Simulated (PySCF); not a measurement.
Al2Br4H4N2, neutral, multiplicity 1. Atoms are numbered in the order given.

```xyz
12

Al     0.0000     0.0000     1.4036
Al     0.0000     0.0000    -1.4036
N      1.3520     0.0000     0.0000
H      1.9624     0.8218     0.0000
H      1.9624    -0.8218     0.0000
Br     0.0000    -1.9868     2.5044
Br     0.0000     1.9868     2.5044
N     -1.3520     0.0000     0.0000
H     -1.9624     0.8218     0.0000
H     -1.9624    -0.8218     0.0000
Br     0.0000    -1.9868    -2.5044
Br     0.0000     1.9868    -2.5044
```

Geometry optimised at B3LYP-D3(BJ)/def2-SVP. The isomer is the one that the SMILES or the coordinates give; other isomers of the formula were not compared. One conformer was computed; it need not be the lowest.

Calculation: PBE/def2-SVP in PySCF.

ESP charges are fitted to the potential on shells at 1.4 to 2.0 van der Waals radii. Atomic charges (e):

```json
[
 {"atom": "Al1", "Löwdin": "?", "ESP fit": "0.14", "meta-Löwdin": "0.70", "Mulliken": "0.59"},
 {"atom": "Al2", "Löwdin": "?", "ESP fit": "0.14", "meta-Löwdin": "0.70", "Mulliken": "0.59"},
 {"atom": "N3", "Löwdin": "?", "ESP fit": "-0.35", "meta-Löwdin": "-0.62", "Mulliken": "-0.41"},
 {"atom": "H4", "Löwdin": "?", "ESP fit": "0.26", "meta-Löwdin": "0.25", "Mulliken": "0.18"},
 {"atom": "H5", "Löwdin": "?", "ESP fit": "0.26", "meta-Löwdin": "0.25", "Mulliken": "0.18"},
 {"atom": "Br6", "Löwdin": "?", "ESP fit": "-0.16", "meta-Löwdin": "-0.29", "Mulliken": "-0.26"},
 {"atom": "Br7", "Löwdin": "?", "ESP fit": "-0.16", "meta-Löwdin": "-0.29", "Mulliken": "-0.26"},
 {"atom": "N8", "Löwdin": "?", "ESP fit": "-0.35", "meta-Löwdin": "-0.62", "Mulliken": "-0.41"},
 {"atom": "H9", "Löwdin": "?", "ESP fit": "0.26", "meta-Löwdin": "0.25", "Mulliken": "0.18"},
 {"atom": "H10", "Löwdin": "?", "ESP fit": "0.26", "meta-Löwdin": "0.25", "Mulliken": "0.18"},
 {"atom": "Br11", "Löwdin": "?", "ESP fit": "-0.16", "meta-Löwdin": "-0.29", "Mulliken": "-0.26"},
 {"atom": "Br12", "Löwdin": "?", "ESP fit": "-0.16", "meta-Löwdin": "-0.29", "Mulliken": "-0.26"}
]
```

Some entries are withheld; supply them. (The exact figures need the calculation; the answer reports its results.)


- Al1, Löwdin: 0.09
- Al2, Löwdin: 0.09
- N3, Löwdin: -0.13
- H4, Löwdin: 0.10
- H5, Löwdin: 0.10
- Br6, Löwdin: -0.08
- Br7, Löwdin: -0.08
- N8, Löwdin: -0.13
- H9, Löwdin: 0.10
- H10, Löwdin: 0.10
- Br11, Löwdin: -0.08
- Br12, Löwdin: -0.08
